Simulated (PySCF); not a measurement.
H7FSi3, singlet, at a GFN2-xTB geometry; PBE/6-31G, IEF-PCM(tetrahydrofuran) (PySCF).

The PySCF input:
```python
from pyscf import gto, scf, dft, solvent

mol = gto.Mole()
mol.atom = '''
    Si   -2.18014031   -0.02756269    0.34260356
    Si   -0.16987828    1.08901192    0.03795850
    Si    1.73214027   -0.21776243   -0.02152821
    F     1.29990937   -1.60574700   -0.73555363
    H    -2.14989793   -0.85888919    1.55033688
    H    -3.32468877    0.87714902    0.49016132
    H    -2.48963554   -0.91500647   -0.78050937
    H    -0.22473523    1.90691453   -1.18847336
    H     0.02891694    2.09561233    1.09752774
    H     2.24907462   -0.67778722    1.26518893
    H     2.86207783    0.21211474   -0.84072334
'''
mol.basis = '6-31g'
mol.verbose = 4
mol.build()

mf = dft.RKS(mol)
mf.xc = 'pbe'
mf = mf.PCM()
mf.with_solvent.method = 'IEF-PCM'
mf.with_solvent.eps = 7.4257
mf.with_solvent.lebedev_order = 11
mf.kernel()
```

Task: Write the output that PySCF gives for this input, abridged.

Result: 
```
PySCF version 2.14.0

[INPUT] verbose = 4
[INPUT] num. atoms = 11
[INPUT] num. electrons = 58
[INPUT] charge = 0
[INPUT] spin (= nelec alpha-beta = 2S) = 0
[INPUT] symmetry False subgroup None
[INPUT] Mole.unit = angstrom
[INPUT] Symbol           X                Y                Z      unit          X                Y                Z       unit  Magmom
[INPUT]  1 Si    -2.180140310000  -0.027562690000   0.342603560000 AA   -4.119868099024  -0.052085935356   0.647426897701 Bohr   0.0
[INPUT]  2 Si    -0.169878280000   1.089011920000   0.037958500000 AA   -0.321023423712   2.057934275187   0.071731169099 Bohr   0.0
[INPUT]  3 Si     1.732140270000  -0.217762430000  -0.021528210000 AA    3.273270719630  -0.411511352920  -0.040682420852 Bohr   0.0
[INPUT]  4 F      1.299909370000  -1.605747000000  -0.735553630000 AA    2.456472696056  -3.034422055342  -1.389994910630 Bohr   0.0
[INPUT]  5 H     -2.149897930000  -0.858889190000   1.550336880000 AA   -4.062718283469  -1.623065340450   2.929712104013 Bohr   0.0
[INPUT]  6 H     -3.324688770000   0.877149020000   0.490161320000 AA   -6.282751224717   1.657571418231   0.926270651655 Bohr   0.0
[INPUT]  7 H     -2.489635540000  -0.915006470000  -0.780509370000 AA   -4.704729320584  -1.729111630505  -1.474948946957 Bohr   0.0
[INPUT]  8 H     -0.224735230000   1.906914530000  -1.188473360000 AA   -0.424688035241   3.603546204654  -2.245889156742 Bohr   0.0
[INPUT]  9 H      0.028916940000   2.095612330000   1.097527740000 AA    0.054645096960   3.960133366962   2.074026842713 Bohr   0.0
[INPUT] 10 H      2.249074620000  -0.677787220000   1.265188930000 AA    4.250135065510  -1.280832216530   2.390860573532 Bohr   0.0
[INPUT] 11 H      2.862077830000   0.212114740000  -0.840723340000 AA    5.408543245889   0.400838765583  -1.588736859130 Bohr   0.0

nuclear repulsion = 271.99368899316
number of shells = 40
number of NR pGTOs = 188
number of NR cGTOs = 62
basis = 6-31g
ecp = {}

******** <class 'pyscf.solvent._attach_solvent.PCMRKS'> ********
method = PCMRKS
initial guess = minao
damping factor = 0
level_shift factor = 0
DIIS = <class 'pyscf.scf.diis.CDIIS'>
diis_start_cycle = 1
diis_space = 8
diis_damp = 0
SCF conv_tol = 1e-09
SCF conv_tol_grad = None
SCF max_cycles = 50
direct_scf = True
direct_scf_tol = 1e-13
XC library pyscf.dft.libxc version 7.1.2
    S. Lehtola, C. Steigemann, M. J. T. Oliveira, and M. A. L. Marques,  SoftwareX 7, 1–5 (2018)
XC functionals = pbe
    J. P. Perdew, K. Burke, and M. Ernzerhof,  Phys. Rev. Lett. 77, 3865 (1996)
    J. P. Perdew, K. Burke, and M. Ernzerhof,  Phys. Rev. Lett. 78, 1396 (1997)
    J. P. Perdew, K. Burke, and M. Ernzerhof,  Phys. Rev. Lett. 77, 3865 (1996)
    J. P. Perdew, K. Burke, and M. Ernzerhof,  Phys. Rev. Lett. 78, 1396 (1997)
radial grids:
    Treutler-Ahlrichs [JCP 102, 346 (1995); DOI:10.1063/1.469408] (M4) radial grids

becke partition: Becke, JCP 88, 2547 (1988); DOI:10.1063/1.454033
pruning grids: <function nwchem_prune>
grids dens level: 3
symmetrized grids: False
atomic radii adjust function: <function treutler_atomic_radii_adjust>
small_rho_cutoff = 0
******** <class 'pyscf.solvent.pcm.PCM'> (In testing) ********

WARN: PCM is an experimental feature. It is still in testing.
Features and APIs may be changed in the future.

lebedev_order = 11 (50 grids per sphere)
eps = 7.4257
frozen = False
Set gradient conv threshold to 3.16228e-05
Initial guess from minao.
tot grids = 140464
PCM E_diel = -0.000561443644468973
Solvent Energy = -0.000561443644468973
init E= -971.860620683525
  HOMO = -0.286341177377601  LUMO = -0.0627262388480887  gap/eV = 6.08487
PCM E_diel = -0.00742306089940644
Solvent Energy = -0.00742306089940644
cycle= 1 E= -971.766051367757  delta_E= 0.0946  |g|= 0.621  |ddm|= 2.82
  HOMO = -0.163223238530424  LUMO = -0.0507390911636465  gap/eV = 3.06085
PCM E_diel = -0.00187360714608658
Solvent Energy = -0.00187360714608658
cycle= 2 E= -971.476447608506  delta_E= 0.29  |g|= 1.45  |ddm|= 2.73
  HOMO = -0.26285860260191  LUMO = -0.0487630911381451  gap/eV = 5.82584
PCM E_diel = -0.00441897667894373
Solvent Energy = -0.00441897667894373
cycle= 3 E= -971.83395077205  delta_E= -0.358  |g|= 0.0482  |ddm|= 2.17
  HOMO = -0.25909194039585  LUMO = -0.0463888944632047  gap/eV = 5.78794
PCM E_diel = -0.00368134179128915
Solvent Energy = -0.00368134179128915
cycle= 4 E= -971.834664168575  delta_E= -0.000713  |g|= 0.0247  |ddm|= 0.155
  HOMO = -0.261648336016216  LUMO = -0.0485649983512917  gap/eV = 5.79829
PCM E_diel = -0.00376402804624778
Solvent Energy = -0.00376402804624778
cycle= 5 E= -971.834898529938  delta_E= -0.000234  |g|= 0.00457  |ddm|= 0.0483
  HOMO = -0.261322708167918  LUMO = -0.0481648396169063  gap/eV = 5.80032
PCM E_diel = -0.00379600761728413
Solvent Energy = -0.00379600761728413
cycle= 6 E= -971.834904025956  delta_E= -5.5e-06  |g|= 0.000721  |ddm|= 0.00668
  HOMO = -0.261321952222339  LUMO = -0.0481553174453948  gap/eV = 5.80056
PCM E_diel = -0.0037995724388788
Solvent Energy = -0.0037995724388788
cycle= 7 E= -971.834904148248  delta_E= -1.22e-07  |g|= 0.000225  |ddm|= 0.00136
  HOMO = -0.261346981754373  LUMO = -0.0481708057482  gap/eV = 5.80082
PCM E_diel = -0.00380039444407739
Solvent Energy = -0.00380039444407739
cycle= 8 E= -971.83490416467  delta_E= -1.64e-08  |g|= 2.48e-05  |ddm|= 0.000346
  HOMO = -0.26134721374449  LUMO = -0.0481706804382773  gap/eV = 5.80083
PCM E_diel = -0.0038005999809856
Solvent Energy = -0.0038005999809856
cycle= 9 E= -971.834904164865  delta_E= -1.96e-10  |g|= 5.24e-06  |ddm|= 5.17e-05
  HOMO = -0.261348272496477  LUMO = -0.0481711440487831  gap/eV = 5.80085
PCM E_diel = -0.00380061235291123
Solvent Energy = -0.00380061235291123
Extra cycle  E= -971.834904164866  delta_E= -9.09e-13  |g|= 5.99e-06  |ddm|= 2.04e-05
converged SCF energy = -971.834904164866
```
